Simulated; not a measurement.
Results at the PBE0-D4/def2-TZVP geometry: size of the dipole moment (B3LYP/def2-TZVPP) 0.88 D; LUMO energy (PBE/def2-TZVPP) -1.16 eV; HOMO energy (PBE0/def2-TZVPP) -7.06 eV.

Each molecule was computed in one conformer, which needn't be the lowest.

(1) Which molecule gave them?
A. `N[SiH]1NCN1`
B. `[SH][Al]1[CH2]NC[O]1`
C. `B[CH]([GeH3])Br`
D. `C[SiH](F)PN`

## Answers

(1) D. The others give `N[SiH]1NCN1`: 1.02, 0.31, -6.44; `B[CH]([GeH3])Br`: 1.65, -2.66, -7.63; `[SH][Al]1[CH2]NC[O]1`: 0.79, -1.14, -6.39.

B3LYP here is the variant with VWN-RPA as its local correlation; programs differ in this.

Wall times of runs on species here: PBE0-D4/def2-TZVP vibrational analysis (2 runs), 3.2 to 9.4 min each. They ran on 4 threads of Arm Neoverse V1 (where recorded). Some shared hosts; development build.
